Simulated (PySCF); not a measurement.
Compound: C2H7F3Ge2.
Geometry (PBE0-D3(BJ)/def2-SVP, Å), atoms numbered from 1 in this order:
```
atom  x, y, z in Å
F1     1.2046   -0.9354    1.5210
C2     1.3617   -0.7910    0.1967
F3     1.5074   -2.0224   -0.3139
F4     2.5292   -0.1580    0.0091
C5     0.2109   -0.0505   -0.4236
Ge6   -1.5047   -1.0152   -0.2369
Ge7    0.0694    1.8129    0.2238
H8     0.4191    0.0086   -1.5042
H9    -1.9218   -1.0614    1.2406
H10   -2.5491   -0.2253   -1.0435
H11   -1.3752   -2.4378   -0.8008
H12   -0.2755    1.8209    1.7206
H13    1.3854    2.5646   -0.0246
H14   -1.0687    2.4752   -0.5712
```

All values: CAM-B3LYP/def2-SVPD (PySCF, non-relativistic), on one gas-phase PBE0-D3(BJ)/def2-SVP geometry that isn't relaxed in the solvent. The solvent is an IEF-PCM continuum (cavity from Bondi-type radii × 1.2), and excitations are vertical TDDFT with non-equilibrium linear response and a frozen core. The model holds no explicit solvent molecules, cavitation or dispersion. Spin–orbit coupling is left out although an atom past zinc is present.

Gas-phase singlets (H = HOMO, L = LUMO):

```json
{"state": "S1", "E (eV)": "8.109", "λ (nm)": "153", "f": "0.017", "leading configurations": "H→L 59%, H→L+1 36%"}
{"state": "S2", "E (eV)": "8.411", "λ (nm)": "147", "f": "0.380", "leading configurations": "H→L+1 48%, H→L 34%"}
{"state": "S3", "E (eV)": "8.626", "λ (nm)": "144", "f": "0.001", "leading configurations": "H→L+3 89%"}
{"state": "S4", "E (eV)": "8.669", "λ (nm)": "143", "f": "0.011", "leading configurations": "H-1→L 53%, H-1→L+1 28%"}
{"state": "S5", "E (eV)": "8.710", "λ (nm)": "142", "f": "0.026", "leading configurations": "H→L+2 60%, H-1→L+1 22%"}
```

Task: What are the lowest 5 singlets in acetonitrile (ε = 35.69)?

Result: 
| state | E (eV) | λ (nm) | f | leading configurations | change by rank (eV) |
| --- | --- | --- | --- | --- | --- |
| S1 | 8.141 | 152 | 0.025 | H→L 56%, H→L+1 36% | +0.032 |
| S2 | 8.342 | 149 | 0.572 | H→L+1 48%, H→L 38% | -0.069 |
| S3 | 8.621 | 144 | 0.000 | H→L+3 89% | -0.005 |
| S4 | 8.625 | 144 | 0.067 | H-1→L 53%, H→L+2 33% | -0.044 |
| S5 | 8.682 | 143 | 0.006 | H-1→L+1 47%, H→L+2 26% | -0.028 |

Task: The ground-state energy changes by -0.101 eV from gas to acetonitrile. By how much does the total energy of gas-phase S1 change?

Result: E(S1) = E(S0) + excitation energy, so it changes by -0.101 + 0.032 = -0.069 eV: it is lowered less than the ground state, which is what a blue shift means. This is the vertical state, with the slow part of the continuum still set for S0.

Task: How do the frontier levels move from gas to acetonitrile?

Result: 
| orbital | gas (eV) | solvent (eV) | change (eV) |
| --- | --- | --- | --- |
| LUMO+2 | 1.11 | 1.33 | +0.22 |
| LUMO+1 | 0.99 | 1.25 | +0.26 |
| LUMO | 0.68 | 0.91 | +0.23 |
| HOMO | -10.30 | -10.06 | +0.24 |
| HOMO-1 | -10.90 | -10.63 | +0.27 |
| HOMO-2 | -11.12 | -10.84 | +0.28 |
| HOMO-3 | -11.29 | -11.02 | +0.27 |

The HOMO–LUMO gap goes from 10.99 to 10.97 eV.

Hardware: one thread, Arm Neoverse N1 (aarch64), shared host with 64 logical CPUs at a one-minute load of 58. Cost: 2.1 min of wall time, 1.3 GiB resident at most. This is the whole response run at CAM-B3LYP/def2-SVPD in acetonitrile, SCF included.
